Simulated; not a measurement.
Results of a calculation; reference values are marked as such.
Species: Cf0.5+. Configuration: [Hg] 5f10 6p(up 3, down 2.5) 7s2 (fractional occupations, a model configuration).

Code: a radial shooting solver on a logarithmic mesh with Libxc functionals. Model: scalar-relativistic Kohn-Sham, r2SCAN, spin-polarised, spherical densities, finite nucleus; open shells are filled with parallel spins first (spin-orbit coupling, left out, can overturn this in heavy ions); meta-GGA in the generalised Kohn-Sham scheme; Fermi nuclear charge, rms radius 5.84 fm (estimated from 0.836 A^(1/3) + 0.57 fm).

Energy parts (hartree):
total: -32916.4669
kinetic: 39792.6502
electron-nucleus: -84306.0191
Hartree: 12126.9003
exchange-correlation: -529.9983

Orbitals (lengths in bohr, moments of r in powers of bohr; <r^-3> diverges for s and p1/2; r(max) is where P^2 peaks):
| orbital | occ. | eigenvalue (hartree) | <r^-3> | <r> | r(max) | <r^4> |
|---|---|---|---|---|---|---|
| 1s up | 1 | -4984.590 | - | 0.01240 | 0.007210 | 1.390e-07 |
| 1s down | 1 | -4984.589 | - | 0.01240 | 0.007210 | 1.390e-07 |
| 2s up | 1 | -956.8924 | - | 0.05198 | 0.04368 | 0.00001841 |
| 2s down | 1 | -956.8922 | - | 0.05198 | 0.04368 | 0.00001841 |
| 2p up | 3 | -776.1868 | 62490 | 0.04935 | 0.03806 | 0.00001796 |
| 2p down | 3 | -776.1859 | 62490 | 0.04935 | 0.03806 | 0.00001796 |
| 3s up | 1 | -247.1553 | - | 0.1342 | 0.1241 | 0.0006462 |
| 3s down | 1 | -247.1275 | - | 0.1342 | 0.1241 | 0.0006461 |
| 3p up | 3 | -197.5757 | 15570 | 0.1400 | 0.1285 | 0.0008124 |
| 3p down | 3 | -197.5461 | 15570 | 0.1400 | 0.1285 | 0.0008122 |
| 3d up | 5 | -158.5255 | 1622 | 0.1279 | 0.1055 | 0.0006346 |
| 3d down | 5 | -158.5028 | 1622 | 0.1279 | 0.1055 | 0.0006345 |
| 4s up | 1 | -65.68611 | - | 0.2888 | 0.2757 | 0.01262 |
| 4s down | 1 | -65.67268 | - | 0.2888 | 0.2757 | 0.01262 |
| 4p up | 3 | -49.48313 | 4238 | 0.3136 | 0.2975 | 0.01809 |
| 4p down | 3 | -49.47472 | 4235 | 0.3136 | 0.2975 | 0.01809 |
| 4d up | 5 | -34.53699 | 407.8 | 0.3245 | 0.3001 | 0.02238 |
| 4d down | 5 | -34.52624 | 407.6 | 0.3245 | 0.3002 | 0.02236 |
| 4f up | 7 | -19.25898 | 93.27 | 0.3157 | 0.2581 | 0.02345 |
| 4f down | 7 | -19.23578 | 93.23 | 0.3157 | 0.2582 | 0.02339 |
| 5s up | 1 | -15.16170 | - | 0.5921 | 0.5653 | 0.2141 |
| 5s down | 1 | -15.08466 | - | 0.5908 | 0.5644 | 0.2122 |
| 5p up | 3 | -10.04730 | 1054 | 0.6691 | 0.6307 | 0.3586 |
| 5p down | 3 | -9.94224 | 1063 | 0.6674 | 0.6295 | 0.3553 |
| 5d up | 5 | -4.98856 | 85.15 | 0.7748 | 0.7044 | 0.6999 |
| 5d down | 5 | -4.86296 | 85.96 | 0.7731 | 0.7026 | 0.6963 |
| 5f up | 7 | -0.39256 | 9.901 | 1.161 | 0.8690 | 6.324 |
| 5f down | 3 | -0.27225 | 9.606 | 1.202 | 0.8695 | 8.616 |
| 6s up | 1 | -2.35180 | - | 1.300 | 1.189 | 5.154 |
| 6s down | 1 | -2.23632 | - | 1.311 | 1.193 | 5.369 |
| 6p up | 3 | -1.13672 | 164.4 | 1.629 | 1.436 | 13.65 |
| 6p down | 2.5 | -1.05326 | 155.9 | 1.659 | 1.448 | 14.97 |
| 7s up | 1 | -0.27139 | - | 3.623 | 3.146 | 328.8 |
| 7s down | 1 | -0.26223 | - | 3.721 | 3.229 | 365.9 |

The highest occupied level is 7s down at -7.136 eV. The electron density at the nucleus is 1.149e+07 e/bohr^3 (large components only).

The run behind this needed 0.25 s of wall time on one thread (processor not recorded).
